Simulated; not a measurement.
The numbers below are computed, except where a source is named.
Species: neutral thorium. Configuration: [Rn] 6d2 7s2. Code: a radial shooting solver on a logarithmic mesh with Libxc functionals. Model: Dirac Kohn-Sham, LDA (Slater exchange, Perdew-Wang correlation), spin-unpolarised, spherical densities, finite nucleus; open shells fill j = l - 1/2 first; Fermi nuclear charge, rms radius 5.7848 fm.

Normalised radial functions P(r) = r R(r) (large component), r in bohr:

| r | 5d5/2 | 6s1/2 | 6d5/2 |
|---|---|---|---|
| 0.0009044 | 0.0000 | 0.0575 | 0.0000 |
| 0.001246 | 0.0000 | 0.0705 | 0.0000 |
| 0.001715 | 0.0001 | 0.0851 | 0.0000 |
| 0.002362 | 0.0001 | 0.1004 | 0.0000 |
| 0.003253 | 0.0004 | 0.1147 | 0.0001 |
| 0.00448 | 0.0009 | 0.1245 | 0.0002 |
| 0.006169 | 0.0022 | 0.1249 | 0.0006 |
| 0.008428 | 0.0052 | 0.1092 | 0.0014 |
| 0.01161 | 0.0121 | 0.0693 | 0.0033 |
| 0.01598 | 0.0271 | 0.0009 | 0.0073 |
| 0.02201 | 0.0581 | -0.0886 | 0.0157 |
| 0.03031 | 0.1164 | -0.1690 | 0.0315 |
| 0.04174 | 0.2129 | -0.1842 | 0.0575 |
| 0.05749 | 0.3416 | -0.0790 | 0.0921 |
| 0.07917 | 0.4491 | 0.1266 | 0.1208 |
| 0.109 | 0.4160 | 0.2673 | 0.1110 |
| 0.1501 | 0.1202 | 0.1257 | 0.0299 |
| 0.2068 | -0.3701 | -0.2393 | -0.1023 |
| 0.2847 | -0.6600 | -0.3489 | -0.1748 |
| 0.3921 | -0.3253 | 0.0940 | -0.0714 |
| 0.54 | 0.5064 | 0.5386 | 0.1573 |
| 0.7436 | 1.1379 | 0.2264 | 0.2775 |
| 1.024 | 1.0828 | -0.5899 | 0.1129 |
| 1.399 | 0.6109 | -0.9806 | -0.2330 |
| 1.927 | 0.2013 | -0.7107 | -0.5278 |
| 2.653 | 0.0361 | -0.2759 | -0.6020 |
| 3.654 | 0.0031 | -0.0563 | -0.4867 |
| 5.032 | 0.0001 | -0.0053 | -0.2980 |
| 6.929 | 0.0000 | -0.0002 | -0.1330 |
| 9.543 | 0.0000 | 0.0000 | -0.0395 |
| 13.14 | 0.0000 | 0.0000 | -0.0070 |

5d5/2: eigenvalue -87.435 eV, 2 radial nodes at r = 0.163, 0.449 bohr, <r> = 0.943 bohr, 90 % of the charge inside 1.37 bohr. 6s1/2: eigenvalue -45.569 eV, 5 radial nodes at r = 0.0160, 0.0656, 0.169, 0.373, 0.816 bohr, <r> = 1.54 bohr, 90 % of the charge inside 2.18 bohr. 6d5/2 (empty): eigenvalue -2.877 eV, 3 radial nodes at r = 0.162, 0.436, 1.14 bohr, <r> = 3.25 bohr, 90 % of the charge inside 5.08 bohr.

Cost: the run behind this needed 0.21 s on one thread (processor not recorded).
